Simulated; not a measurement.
Reactions of `CCNCS`.

Program: an electronic-structure code. Geometries: PBE0-D4/def2-TZVP. ΔE: electronic, gas phase. CCSD(T)/CBS adds triple-zeta CCSD(T) − MP2 to the extrapolated MP2 energy (def2 sets, frozen cores). This one scheme is used for every species, atoms too. Open shells (•) are unrestricted, without spin–orbit coupling. Spin–orbit coupling would lower the free atoms: a little for C, S. def2 core potentials past Kr. Bonds to Ge, Se, W are less sure, by a few kJ/mol each and by 10 to 20 or more in all where they break to atoms, as the def2 sets lack core-valence functions. Scalar relativity is left out up to krypton. Each species was taken in one conformer, which may not be the lowest.

| reaction | CCSD(T)/CBS(def2) (eV) |
| --- | --- |
| `CCNCS` + `B[NH][GeH3]` → `B[N](C)[GeH3]` + `CNCS` | 0.43 |
| `CCNCS` + H₂ → `CNCS` + CH₄ | ? |
| `CCNCS` + NH₃ → `CCNCN` + H₂S | 0.19 |
| `CCNCS` + `[O]=[W]([OH])([OH])([Cl])[Cl]` → `C[O][W](=[O])([OH])([Cl])[Cl]` + `CNCS` | 0.47 |
| `CCNCS` + `F[SiH]1CN1` → `F[SiH]1CN1CS` + `CCN` | ? |
| `CCNCS` + `[SiH3][SeH]` → `CC[Se][SiH3]` + `NCS` | ? |
| `CCNCS` → 3 C• + 9 H• + N• + S• | 53.11 |
| `CCNCS` + H₂ → `CCNC` + H₂S | -0.67 |
| `CCNCS` → `[CH2]` (triplet) + `CNCS` | 4.63 |
| `CCNCS` → `CNCSC` | 0.09 |

**Question.** Fill in the missing values. (Best estimate.)

**Answer.** The calculation gave: `CCNCS` + H₂ → `CNCS` + CH₄: -0.58 eV; `CCNCS` + `F[SiH]1CN1` → `F[SiH]1CN1CS` + `CCN`: -0.13 eV; `CCNCS` + `[SiH3][SeH]` → `CC[Se][SiH3]` + `NCS`: -0.14 eV.

Largest T1 diagnostic: 0.021, for `C[O][W](=[O])([OH])([Cl])[Cl]`.

Wall times of runs on species here (2 to 15 atoms): PBE0-D4/def2-TZVP relaxation (20 runs), 0.15 s to 1.7 min each on 2 to 4 threads, plus one NVIDIA H100 GPU for 4 of the runs; PBE0-D4/def2-TZVP vibrational analysis (14 runs), 0.15 s to 3.2 min each on 2 to 4 threads, plus one NVIDIA H100 GPU for one of the runs. They ran on various AMD EPYC and Arm Neoverse processors (where recorded). Some hosts and some GPUs were shared with other jobs. The program was a development build.
